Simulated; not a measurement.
Reactions of `N[SiH2]C(=O)O`.

Computed with an electronic-structure code on PBE0-D4/def2-TZVP structures; ΔE is electronic, products minus reactants. CCSD(T)/CBS is the MP2 limit (def2-TZVPP, def2-QZVPP) plus CCSD(T) − MP2 in def2-TZVPP, frozen cores. This one scheme is used for every species. DFT in def2-TZVPP. Elements past krypton have def2 core potentials. For Ge, Te outer-core shells are correlated without core-valence functions, which leaves a few kJ/mol of doubt a bond. Scalar relativity is left out up to krypton. One conformer a species, not always the lowest.

| reaction | CCSD(T)/CBS(def2) (kJ/mol) |
| --- | --- |
| `N[SiH2]C(=O)O` + `SS` → `N[SiH2]SS` + `O=CO` | -80 |
| `N[SiH2]C(=O)O` + `[OH][GeH3]` → `N[SiH2][O][GeH3]` + `O=CO` | -131 |
| `N[SiH2]C(=O)O` + `[SiH3]CS` → `N[SiH2]S` + `O=C(O)C[SiH3]` | -112 |
| `N[SiH2]C(=O)O` + CH₃SH → `CSC(=O)O` + `N[SiH3]` | 9 |
| `N[SiH2]C(=O)O` + H₂Te → `N[SiH2][TeH]` + `O=CO` | ? |
| `N[SiH2]C(=O)O` + `C#CC` → `C#C[SiH2]C(=O)O` + CH₃NH₂ | 82 |
| `N[SiH2]C(=O)O` + `BO` → `BO[SiH2]N` + `O=CO` | -112 |
| `N[SiH2]C(=O)O` + propene → `C=CCC(=O)O` + `N[SiH3]` | ? |
| `N[SiH2]C(=O)O` + H₂ → `N[SiH2]C=O` + H₂O | ? |
| `N[SiH2]C(=O)O` + `CO[SiH](N)F` → `N[SiH2]O[SiH](N)F` + acetic acid | -224 |

Task: Fill in the missing values. (Estimate.)

Result: The calculation gave: `N[SiH2]C(=O)O` + H₂Te → `N[SiH2][TeH]` + `O=CO`: -75.2 kJ/mol; `N[SiH2]C(=O)O` + propene → `C=CCC(=O)O` + `N[SiH3]`: +10.2 kJ/mol; `N[SiH2]C(=O)O` + H₂ → `N[SiH2]C=O` + H₂O: +19.4 kJ/mol.

Largest T1 diagnostic: 0.016, for `O=CO`.

Wall times of runs on species here (2 to 13 atoms): PBE0-D4/def2-TZVPP single point (27 runs), 0.05 to 4.9 s each on 2 to 4 threads, plus one NVIDIA H100 GPU for one of the runs; PBE0-D4/def2-TZVP vibrational analysis (23 runs), 0.15 s to 3.2 min each on 2 to 4 threads. They ran on various AMD EPYC, Arm Neoverse and Intel Xeon processors (where recorded). Some hosts and some GPUs were shared, so the times are rough. The program was a development build.
